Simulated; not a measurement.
All-electron atom: Bk IV in [Rn] 5f(up 4, down 4) (spins set by hand, not the high-spin state).

All-electron calculation, scalar-relativistic Kohn-Sham, LDA (Slater exchange, Perdew-Wang correlation), spin-polarised, spherical densities, finite nucleus; Fermi nuclear charge, rms radius 5.82 fm (estimated from 0.836 A^(1/3) + 0.57 fm). Program: a radial shooting solver on a logarithmic mesh with Libxc functionals.

Energy parts (eV):
part                       energy
total                  -871607.57
kinetic                1047836.27
electron-nucleus      -2225172.11
Hartree                 319429.58
exchange-correlation    -13701.31

Orbitals (lengths in bohr, moments of r in powers of bohr; r(max) is where P^2 peaks; r(90%) holds 90 % of the orbital's charge):
orbital,occ.,eigenvalue (eV),<1/r>,<r^2>,r(max),r(90%)
1s,2,-131992.1,135.1,0.0002250,0.007367,0.0235
2s,2,-25219.71,31.90,0.003336,0.04447,0.0828
2p,6,-20565.84,25.85,0.003070,0.03858,0.0819
3s,2,-6496.575,11.70,0.02139,0.1263,0.201
3p,6,-5220.418,10.02,0.02342,0.1304,0.213
3d,10,-4197.966,9.235,0.01959,0.1068,0.200
4s,2,-1726.015,5.127,0.09756,0.2804,0.420
4p,6,-1309.828,4.446,0.1155,0.3023,0.460
4d,10,-921.0959,4.015,0.1252,0.3048,0.487
4f,14,-520.2446,3.677,0.1203,0.2616,0.495
5s,2,-414.5725,2.360,0.4034,0.5739,0.847
5p,6,-281.9462,2.018,0.5174,0.6404,0.965
5d,10,-150.8421,1.690,0.7043,0.7169,1.14
5f,8,-32.0693,1.143,1.626,0.8904,1.84
6s,2,-82.6097,1.010,1.923,1.205,1.86
6p,6,-50.8594,0.7956,2.954,1.450,2.33

The highest occupied level is 5f at -32.069 eV. Summed over all electrons, <r^2> = 49.76 bohr^2, which gives a Langevin (diamagnetic) susceptibility term of -39.4 x 10^-6 cm^3/mol. The electron density at the nucleus is 1.05e+07 e/bohr^3 (large components only). The density falls to 0.001 e/bohr^3 at r = 3.40 bohr.

The run behind this took 0.32 s (wall time) on one thread (processor not recorded).
